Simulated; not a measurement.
The numbers below are computed, except where a source is named.
All-electron atom: Mo3+ in [Ar] 3d10 4s1.5 4p6 4d3 5d0.5 (fractional occupations, a model configuration). Code: a radial shooting solver on a logarithmic mesh with Libxc functionals. Model: scalar-relativistic Kohn-Sham, PBE, spin-polarised, spherical densities, finite nucleus; open shells are filled with parallel spins first (spin-orbit coupling, left out, can overturn this in heavy ions); Fermi nuclear charge, rms radius 4.4091 fm.

Unscreened Slater integrals over Kohn-Sham orbitals (cm^-1). They are taken over the spin-up orbitals.

| integral | value |
|---|---|
| F0(5d,5d) | 47675 |
| F2(5d,5d) | 25592 |
| F4(5d,5d) | 17503 |
| F0(5d,4d) | 60842 |
| F2(5d,4d) | 15179 |
| F4(5d,4d) | 7109.4 |
| G0(5d,4d) | 4188.0 |
| G2(5d,4d) | 5136.1 |
| G4(5d,4d) | 4172.3 |
| F0(5d,4p) | 62714 |
| F2(5d,4p) | 12767 |
| G1(5d,4p) | 7208.5 |
| G3(5d,4p) | 5152.2 |
| F0(5d,4s) | 63355 |
| G2(5d,4s) | 6606.6 |
| F0(4d,4d) | 128390 |
| F2(4d,4d) | 65521 |
| F4(4d,4d) | 43210 |
| F0(4d,4p) | 143050 |
| F2(4d,4p) | 71281 |
| G1(4d,4p) | 89051 |
| G3(4d,4p) | 54684 |
| F0(4d,4s) | 147700 |
| G2(4d,4s) | 64643 |
| F0(4p,4p) | 164630 |
| F2(4p,4p) | 87031 |
| F0(4p,4s) | 172060 |
| G1(4p,4s) | 117080 |
| F0(4s,4s) | 180770 |

Derived for the open shells (J is the average intra-shell exchange parameter used in DFT+U). 4d: Racah B = F2/49 - 5 F4/441 = 847.3 cm^-1, C = 35 F4/441 = 3429 cm^-1, C/B = 4.05, F4/F2 = 0.659, J = (F2 + F4)/14 = 7767 cm^-1. 5d: Racah B = F2/49 - 5 F4/441 = 323.8 cm^-1, C = 35 F4/441 = 1389 cm^-1, C/B = 4.29, F4/F2 = 0.684, J = (F2 + F4)/14 = 3078 cm^-1.

Time and hardware: the run behind this took 0.19 s (wall time) on one thread (processor not recorded).
